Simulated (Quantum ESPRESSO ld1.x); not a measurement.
U LIX, configuration [Ar] 3d10 4s2 4p4. All-electron calculation, scalar-relativistic Kohn-Sham, LDA (Slater exchange, Perdew-Zunger correlation), spin-polarised, spherical densities, point nucleus; open shells are filled with parallel spins first. Program: ld1.x of Quantum ESPRESSO 7.5.

Radial electron density D(r) = 4 pi r^2 rho(r):

r (bohr),D(r) (e/bohr),spin D(r)
0.001782,45.27,0.00141
0.00201,51.80,0.00229
0.002266,58.95,0.00361
0.002555,66.68,0.00556
0.002858,74.35,0.00822
0.003222,82.92,0.0123
0.003633,91.68,0.0183
0.004096,100.4,0.0269
0.004618,108.8,0.0391
0.005165,116.0,0.0552
0.005824,122.7,0.0791
0.006566,127.9,0.112
0.007404,131.4,0.158
0.008348,132.9,0.220
0.009337,132.4,0.296
0.01053,130.0,0.402
0.01187,126.2,0.538
0.01338,121.9,0.705
0.01509,118.1,0.906
0.01688,116.3,1.12
0.01903,117.3,1.36
0.02146,122.3,1.61
0.02419,131.3,1.81
0.02727,143.7,1.93
0.03075,157.3,1.93
0.0344,168.7,1.78
0.03878,176.3,1.44
0.04373,177.0,0.969
0.0493,169.9,0.453
0.05559,157.1,0.0699
0.06218,143.7,0.00934
0.0701,133.1,0.414
0.07904,130.7,1.31
0.08912,137.2,2.49
0.1005,148.7,3.48
0.1124,157.1,3.77
0.1267,156.1,3.11
0.1429,141.0,1.67
0.1611,114.6,0.306
0.1816,85.07,0.112
0.2032,62.41,1.59
0.2291,47.44,4.61
0.2583,40.19,7.77
0.2912,35.25,9.45
0.3283,28.44,8.88
0.3702,19.52,6.59
0.414,11.43,4.04
0.4668,5.162,1.89
0.5264,1.812,0.687
0.5935,0.4825,0.188
0.6691,0.09474,0.0380
0.7484,0.01531,0.00628
0.8438,0.001515,0.000637

D(r) has 3 maxima, at r = 0.00855, 0.0417, 0.119 bohr, and minima at 0.0173, 0.0766 bohr, inside which lie 1.84, 10.79 electrons.

Time and hardware: the run behind this took 0.69 s on one thread (processor not recorded).
